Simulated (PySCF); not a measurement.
Finite-field polarisability of B⁻ (boron, charge -1)

[He] 2s2 2p2, high-spin 3P determinant. Computed with PySCF 2.14 in def2-TZVPPD (6s3p3d1f, 37 functions), with the non-relativistic Hamiltonian (point nucleus). Frozen: 1s2. Energy changes in a uniform field (μhartree):

```tsv
axis	F (au)	HF	MP2	CCSD	CCSD(T)
x	0.0021	-99.731	-97.658	-100.922	-102.533
x	0.0042	-398.907	-390.668	-403.656	-410.092
y	0.0015	-100.779	-98.654	-105.413	-106.767
y	0.003	-403.544	-394.205	-421.412	-426.708
```

By symmetry the remaining axis equals y.

(1) Derive α along x at CCSD(T) from the two fields.

(2) And the mean polarisability at each level?

The polarisability of an anion needs two sets of diffuse s and p functions; this basis lacks them, so these values show the method and not the converged property.

## Answers

(1) With ΔE = −αF²/2 − γF⁴/24, α = −(16 ΔE(F) − ΔE(2F))/(6F²) = 46.50 bohr³.

(2) The components xx, yy, zz at CCSD(T) are 46.50, 94.93, 94.93, the third axis being equal by symmetry to one of the two computed. Means: HF 74.78, MP2 73.24, CCSD 77.74, CCSD(T) 78.79 bohr³.
